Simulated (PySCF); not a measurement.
First hyperpolarisability: SMILES C1(CN)=CC=CC=C1, C$_{7}$H$_{9}$N

Geometry (Å), atoms numbered from 1 in this order:
```xyz
17

N     2.7534   -0.1381    0.4616
C     1.8434    0.8943   -0.0084
C     0.3941    0.4757   -0.1038
C    -0.1076   -0.1131   -1.2705
C    -1.4228   -0.5690   -1.3356
C    -2.2618   -0.4413   -0.2293
C    -1.7778    0.1473    0.9385
C    -0.4616    0.6011    0.9969
H     2.6917   -0.9508   -0.1502
H     2.4512   -0.4671    1.3777
H     2.1905    1.2371   -0.9970
H     1.9293    1.7632    0.6646
H     0.5441   -0.2096   -2.1446
H    -1.7975   -1.0217   -2.2571
H    -3.2943   -0.7950   -0.2790
H    -2.4318    0.2585    1.8071
H    -0.0894    1.0690    1.9137
```

Method used: PySCF, quadratic response CAM-B3LYP/aug-cc-pVDZ first hyperpolarisability, Taylor convention, gas phase. Geometry: PBE0-D3(BJ)/def2-SVP.

Q: Give β for the processes computed.

A: In au, Taylor convention; the vector part is βᵢ = ⅓ Σⱼ (βᵢⱼⱼ + βⱼᵢⱼ + βⱼⱼᵢ); β∥ is 3/5 of the vector part along the dipole, the dipole points from − to +:
| process | λ (nm) | β vector norm | β∥ | β HRS | depolarisation ratio |
| --- | --- | --- | --- | --- | --- |
| static β(0;0,0) | ∞ | 47.0 | -25.8 | 20.7 | 4.16 |
| second harmonic β(−2ω;ω,ω) | 1907 | 49.0 | -27.0 | 21.7 | 4.09 |
| Pockels β(−ω;ω,0) | 1907 | 47.7 | -26.2 | – | – |
| second harmonic β(−2ω;ω,ω) | 1064 | 53.9 | -30.0 | 24.4 | 3.91 |
| Pockels β(−ω;ω,0) | 1064 | 49.1 | -27.1 | – | – |

Q: Which lowest excitations, dipole and polarisabilities go with it?

A: S1 5.35 eV (f = 0.001); S2 5.79 eV (f = 0.108); S3 5.96 eV (f = 0.007); dipole 1.28 D; isotropic α 92.2 au static, 92.5 au at 1907 nm, 93.3 au at 1064 nm, 93.6 au at 953.5 nm, 97.0 au at 532 nm.

The PySCF run behind this (17 atoms in its input) took 39 s of wall time on one thread of AMD EPYC 9R14, with a peak memory of 1.1 GiB. The host was shared, so the time is rough.
